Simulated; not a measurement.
All-electron atom: Md42+ in [Kr] 4d10 4f13. All-electron calculation, non-relativistic Kohn-Sham, LDA (Slater exchange, Perdew-Wang correlation), spin-unpolarised, spherical densities, point nucleus; relativity is left out, which matters for an element this heavy. Program: a radial shooting solver on a logarithmic mesh with Libxc functionals.

Normalised radial functions P(r) = r R(r), r in bohr:

r               4d
0.0009054   0.0000
0.00116     0.0001
0.001475    0.0001
0.001875    0.0002
0.002384    0.0005
0.00303     0.0010
0.003852    0.0019
0.004936    0.0039
0.006275    0.0076
0.007978    0.0147
0.01014     0.0281
0.01289     0.0527
0.01639     0.0964
0.02083     0.1709
0.0267      0.2962
0.03394     0.4785
0.04315     0.7231
0.05485     1.0003
0.06973     1.2253
0.08864     1.2507
0.1136      0.8916
0.1444      0.1054
0.1836     -0.9328
0.2334     -1.7971
0.2967     -2.0645
0.3771     -1.6643
0.4833     -0.9239
0.6144     -0.3477
0.781      -0.0800
0.9929     -0.0100

4d: eigenvalue -2454.9 eV, 1 radial node at r = 0.148 bohr, <r> = 0.304 bohr, 90 % of the charge inside 0.445 bohr.

The run behind this took 0.08 s of wall time on one thread (processor not recorded).
